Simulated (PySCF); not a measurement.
**Trend along group 13: MAt molecules**

PBE with double-zeta basis sets in PySCF, for the lowest determinant that a PBE0 search found; no spin–orbit coupling. De refers to high-spin ground-configuration atoms. A positive dipole means M(−)At(+).

```csv
M,basis,state (unpaired electrons),Re (Å),ωe (cm⁻¹),De (eV),μ (D)
B,def2-SVP,singlet (closed shell),2.250,532,3.74,1.63
Al,def2-SVP,singlet (closed shell),2.664,285,3.75,-1.46
In,def2-SVP,singlet (closed shell),2.895,149,3.53,-3.17
Tl,def2-SVP,singlet (closed shell),2.964,123,3.47,-3.99
```

Q: The row for M = Ga is missing. Estimate Re, ωe and De as the mean of the rows for Al and In, and compare with the calculation.

A: The means are 2.780 Å, 217 cm⁻¹ and 3.64 eV. PBE in def2-SVP gives GaAt as a singlet (closed shell) with Re = 2.696 Å, ωe = 192 cm⁻¹, De = 3.68 eV, so the estimate is off by +8.3 pm, +13 % and -0.04 eV.

These are scalar-relativistic numbers at best; spin–orbit coupling would shift them, the dissociation energy most.
